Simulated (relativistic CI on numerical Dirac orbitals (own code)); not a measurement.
Calculated at this level of theory: Dirac-Coulomb-Breit CI, KLI orbitals optimised for each configuration, a model potential for QED, unscaled Slater integrals (own radial code, finite nucleus).

CI space (outside the closed core 1s2): 2s2 2p2, 2s 2p3, 2p4, 2s2 2p 3s, 2s2 2p 3p, 2s2 2p 3d, 2p3 3s, 2p3 3p, 2s 2p2 3s, 2p3 3d, 2s 2p2 3p, 2s2 2p 4s, 2s 2p2 3d, 2s2 2p 4p, 2s2 2p 4d, 2s2 2p 4f, 2s2 3s2, 2s2 3s 3p, 2s2 3s 3d, 2s2 2p 5s, 2s2 3p2, 2s2 2p 5p, 2s2 2p 5d, 2s2 2p 5f, 2s2 2p 5g, 2s2 3p 3d, 2s 2p 3s2, 2s2 3d2, 2s 2p2 4s, 2s 2p2 4p, 2s 2p2 4d, 2s 2p 3s 3p, 2s 2p2 4f, 2s 2p 3s 3d, 2s 2p 3p2, 2s 2p 3p 3d. Levels of other configurations are missing.

At this charge energies of transitions that change n are usually good to better than 1 %, and those within a shell (Δn = 0) to a few per cent.

Outline of the computed level scheme of Db C. Lowest level of each configuration: 2s2 2p2 3P_0 at 0.0 eV; 2s 2p3 3P°_2 at 8413.9 eV; 2p4 3P_2 at 17045.3 eV; 2s2 2p 3s 3P°_0 at 25241.5 eV; 2s2 2p 3p 3D_1 at 25389.4 eV; 2s 2p2 3s 5P_1 at 25762.0 eV; 2s 2p2 3p 3P°_1 at 25929.5 eV; 2s2 2p 3d 3F°_2 at 27853.3 eV; 2s 2p2 3d 3D_1 at 28379.3 eV.

Some strong electric-dipole decays among the lowest 45 levels: 2s2 2p 3d 3D°_1 → 2s2 2p2 3P_0 (9.5e+15 s⁻¹); 2s 2p2 3d 3D_3 → 2s 2p3 3P°_2 (6.5e+15 s⁻¹); 2s2 2p 3d 3F°_3 → 2s2 2p2 1D_2 (6.5e+15 s⁻¹); 2s 2p2 3d 3D_2 → 2s 2p3 1P°_1 (5.9e+15 s⁻¹); 2s2 2p 3d 3P°_2 → 2s2 2p2 3P_1 (5.8e+15 s⁻¹); 2s 2p2 3p 3P°_1 → 2s2 2p2 3P_0 (2.8e+15 s⁻¹); 2s2 2p 3s 3P°_0 → 2s2 2p2 3P_1 (1.6e+15 s⁻¹); 2s 2p2 3s 3P_0 → 2s 2p3 1P°_1 (1.5e+15 s⁻¹).

LS names give the leading component of a level, which can be under half, so a name can repeat, a term be missing and a line seem to break the LS rules.

The run behind this took 7.2 s of wall time on one thread (processor not recorded).
